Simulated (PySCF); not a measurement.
B(Me)2(OH)(NH3) (C₂H₁₀BNO), SMILES CB(O)C.N (of its parts, which are bonded in the computed structure), neutral, multiplicity 1. Geometry optimised at PBE-D3(BJ)/def2-SVP. The structure was generated by enumeration; whether it is a known compound was not checked. One conformer was computed; it need not be the lowest.

Method: PBE-D3(BJ)/def2-SVP (PySCF).

Harmonic wavenumbers (cm⁻¹): 156, 191, 207, 231, 251, 299, 312, 350, 388, 449, 657, 664, 751, 755, 807, 835, 922, 955, 1153, 1177, 1189, 1272, 1277, 1388, 1399, 1404, 1411, 1556, 1566, 2926, 2940, 3004, 3016, 3033, 3041, 3359, 3491, 3499, 3758. Rotational constants (GHz): 4.151, 4.045, 3.869; symmetry number 1.

Work out the zero-point energy and the ideal-gas rigid-rotor harmonic-oscillator thermochemistry at 298.15 K and 1 atm.

ZPE = ½ Σ hcν = ½ × 56039 cm⁻¹ = 335.19 kJ/mol. H − E(el) = 359.11 kJ/mol. Entropy in J/(mol K): translation 162.58, rotation 108.81, vibration 76.79, total 348.17. G − E(el) = 255.30 kJ/mol. Cp = 133.01 J/(mol K).
